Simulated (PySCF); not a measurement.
In(H)2(Cl)(OMe2) (C2H8ClInO), SMILES COC.[Cl][InH2] (of its parts, which are bonded in the computed structure), neutral, multiplicity 1.

Coordinates come from a PBE-D3(BJ)/def2-SVP optimisation. The def2 effective core potentials stand for the cores of In; spin–orbit coupling is left out.

Two levels are set side by side: PBE/def2-TZVP (PySCF) and ωB97X/def2-TZVP (PySCF). Same geometry, gas phase. Differences are taken from unrounded values.

```json
[
 {"quantity": "orbital gap (eV)", "ωB97X": "11.22"},
 {"quantity": "highest occupied level (eV)", "ωB97X": "-10.08"},
 {"quantity": "lowest empty level (eV)", "ωB97X": "1.14"},
 {"quantity": "dipole moment (D)", "ωB97X": "4.11"},
 {"quantity": "mean polarisability (bohr³)", "ωB97X": "78.7"}
]
```

What does PBE give, and how far is it from ωB97X? (Estimate from the structure and the level; the computed values follow.)


```
quantity                       PBE  PBE minus ωB97X
---------------------------  -----  ---------------
orbital gap (eV)              5.03            -6.19
highest occupied level (eV)  -6.36             3.72
lowest empty level (eV)      -1.33            -2.47
dipole moment (D)             3.93            -0.18
mean polarisability (bohr³)   83.6              4.9
```

Without exact exchange PBE keeps part of each electron's self-repulsion, which lifts occupied levels and narrows the gap. Loosely held outer electrons make PBE densities more polarisable. Differences between two approximate levels are no errors against the true value.

Rough cost on one machine, each run with all the roots and properties that it gave: ωB97X against PBE within a factor of 2.
